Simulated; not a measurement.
Ligand-field states of NiH2(SeMe2)2 (C₄H₁₄NiSe₂) at its PBE-D4/def2-SVP geometry (relaxed as a singlet).

Cartesian coordinates in Å:
```
Ni 0.983 0.495 -0.509
H 1.970 1.549 -0.961
H 2.299 0.606 -1.248
Se 0.474 -1.649 -0.774
C -0.320 -2.412 0.875
C 2.136 -2.720 -0.651
H 0.296 -2.141 1.753
H -0.402 -3.513 0.780
H -1.330 -1.973 0.981
H 2.659 -2.495 0.297
H 1.900 -3.799 -0.724
H 2.767 -2.404 -1.502
Se -0.416 1.679 0.744
C -2.294 1.097 0.483
C -0.686 3.448 -0.105
H -2.519 1.018 -0.597
H -2.982 1.812 0.974
H -2.394 0.102 0.956
H -1.018 3.316 -1.152
H -1.424 4.038 0.471
H 0.301 3.947 -0.093
```

CASSCF(8,5) on the Ni 3d shell in def2-SVP, averaged with equal weights over 10 triplets and 15 singlets, then SC-NEVPT2; no spin–orbit coupling. The space holds no ligand orbitals and no second d shell, so covalent complexes are described poorly. NEVPT2 shifts the excited states by 0.7 to 8.6 eV; shifts past about 1.5 eV mark a space that is too small, and such energies aren't to be trusted.

Q: Estimate the states' energies above the lowest.

A: 
| state | CASSCF (cm⁻¹) | NEVPT2 (cm⁻¹) |
| --- | --- | --- |
| triplet 1 | 0 | 48641 |
| triplet 2 | 1602 | 51586 |
| triplet 3 | 1884 | 52281 |
| triplet 4 | 8175 | 57018 |
| triplet 5 | 20594 | 89432 |
| triplet 6 | 21012 | 89846 |
| triplet 7 | 22138 | 91110 |
| triplet 8 | 28736 | 94450 |
| triplet 9 | 37532 | 103640 |
| triplet 10 | 37993 | 103908 |
| singlet 1 | 5867 | 0 |
| singlet 2 | 12209 | 58738 |
| singlet 3 | 12890 | 60196 |
| singlet 4 | 13095 | 60860 |
| singlet 5 | 16074 | 61610 |
| singlet 6 | 36072 | 103390 |
| singlet 7 | 37864 | 104813 |
| singlet 8 | 39677 | 106497 |
| singlet 9 | 40976 | 108074 |
| singlet 10 | 44183 | 111174 |
| singlet 11 | 45866 | 113327 |
| singlet 12 | 45880 | 113275 |
| singlet 13 | 46160 | 113447 |
| singlet 14 | 46238 | 113483 |
| singlet 15 | 74181 | 135033 |
The lowest NEVPT2 state is a singlet. It took 2 min on 4 threads of Intel Xeon Platinum 8488C on a shared host, peak host memory 2.5 GiB.
